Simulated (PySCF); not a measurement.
C4NiO4, triplet, at a GFN2-xTB geometry (such geometries of metal compounds can be far from the true shape) (the multiplicity is a formal guess). Base run: DF-R2SCAN/6-31G (PySCF).

The PySCF input:
```python
from pyscf import gto, scf, dft

mol = gto.M(
    atom='''
Ni    0.00716958   -0.10500143    0.01268460
O     0.22122403    1.62077870   -2.32824685
C     0.20544043    0.89508940   -1.43958209
O     0.43859388   -1.16884035    2.72846362
C     0.32501575   -1.06946072    1.58641306
O    -0.23381663   -1.83020528   -2.36616662
C    -0.15307730   -1.44864736   -1.28221529
O    -0.47403876    2.08179512    1.88096077
C    -0.34678697    1.17498776    1.18950829
''',
    basis='6-31g',
    spin=2,
    verbose=4,
)

mf = dft.UKS(mol)
mf.xc = 'r2scan'
mf = mf.density_fit(auxbasis='def2-universal-jkfit')
mf.kernel()
```

Variants of this job, named by their change:

| change | ΔE vs base (µEh) | SCF cycles | <S^2> | outcome |
|---|---|---|---|---|
| base | 0.0 | 29 | 2.008 | converged |
| diis_space = 12 | 0.0 | 29 | 2.008 | converged |
| init_guess = sap | 0.0 | 28 | 2.008 | converged |
| solver = newton; init_guess = 1e | - | - | - | cut at the time limit |
| conv_tol_grad = 1e-7 | 0.0 | 37 | 2.008 | converged |
| diis_space = 20 | 0.0 | 27 | 2.008 | converged |
| conv_tol = 1e-11 | 0.0 | 35 | 2.008 | converged |
| level_shift = 0.5 (with mf.max_cycle = 100) | - | 60 | - | not converged |
| level_shift = 0.3 (with mf.max_cycle = 100) | 0.0 | 35 | 2.008 | converged |

Open shells are given as the SCF converged; they aren't shown to be the lowest states, and a large step between rows can be another state.
